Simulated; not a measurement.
Bond length: PBE against PBE0 for 7 species with Al–O bonds (Å; each level at its own relaxed geometries; where no basis is named, def2-SVP; DFT functionals carry a dispersion term only where D3 is named).

| species | quantity | PBE | PBE0 | PBE − PBE0 |
|---|---|---|---|---|
| [Al(OH2)6]3+, singlet | mean Al–O bond | 1.943 | 1.928 | +0.016 |
| Al(Me)2(OSi(OH)3), singlet | mean Al–O bond | 1.743 | 1.726 | +0.017 |
| Al2(mu-F)2(OH)4, singlet | mean Al–O bond | 1.706 | 1.689 | +0.017 |
| Al2(mu-OH)2F4, singlet | mean Al–O bond | 1.852 | 1.835 | +0.018 |
| Al(Me)2(OiPr), singlet | mean Al–O bond | 1.729 | 1.711 | +0.018 |
| Al(OiPr)3, singlet | mean Al–O bond | 1.716 | 1.697 | +0.019 |
| Al(OEt)3, singlet | mean Al–O bond | 1.711 | 1.692 | +0.019 |

Over these rows PBE lies above PBE0 in 7 and below it in 0. Mean signed difference +0.018 Å (median +0.018), mean absolute 0.018 Å. Range: +0.016 ([Al(OH2)6]3+, singlet) to +0.019 (Al(OiPr)3, singlet); nearest: [Al(OH2)6]3+, singlet.

PBE0 is itself an approximate functional, so these are differences between two approximations. How the rows were picked: each rests on the lowest structure that PBE0 found for a species, here main-group singlets alone whose bonds of this kind lie within 0.06 Å of each other, and only if it has the bonds drawn (isomer and cluster sets apart). 7 such values of this class stand on points that pass the checks (modes over 15 cm⁻¹, clear bonding, no singlet with degenerate open orbitals and, where defined, T1 under 0.022 for singlets or 0.03 for open shells and <S²> within 0.1 of the pure value); species with a large T1 in CCSD(T) are not taken. For 7 of them PBE reaches like points (same bonds, angles within 12°, torsions within 30°, angle sums at three-coordinate atoms within 8°) that pass too. All of them are shown. Differences are taken before rounding.
